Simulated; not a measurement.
One start relaxed at several levels (unnamed code in cc-pVTZ; correlated levels with the program's default frozen cores; the program runs restricted): [BH2]+, start shape: linear.

```xyz
3

B      0.0000     0.0000     0.0000
H      0.0000     0.0000     1.1905
H      0.0000     0.0000    -1.1905
```
Charge +1, spin multiplicity 1.

FCI started from a stationary point reached with frozen-core CCSD(T)/cc-pVTZ. Bonds are judged by distance (1.2 times the sum of covalent radii, 1.32 for bridging hydrogen, 1.5 where pieces are held stiffly; atoms across a flat four-ring of two O, N, S or halogen bridges, and doubly bridged s-block atoms, are not joined).

```csv
level,first stationary point,lowering from it (kcal/mol),final structure,point group,B–H bonds (Å),lowest mode (cm⁻¹),"rough cost (core-s, shared machine)"
HF,minimum,0.0,"same bonds, linear",D∞h,1.166,1046,5
PBE0,minimum,0.0,"same bonds, linear",D∞h,1.178,994,7
MP2,minimum,0.0,"same bonds, linear",D∞h,1.169,1011,10
CCSD(T),minimum,0.0,"same bonds, linear",D∞h,1.174,996,40
FCI,minimum,0.0,"same bonds, linear",D∞h,1.174,996,300 (from a pre-relaxed start)
```

FCI: Full CI is exact only within this basis and frozen core, and gives the lowest state of the symmetry of its starting determinant.
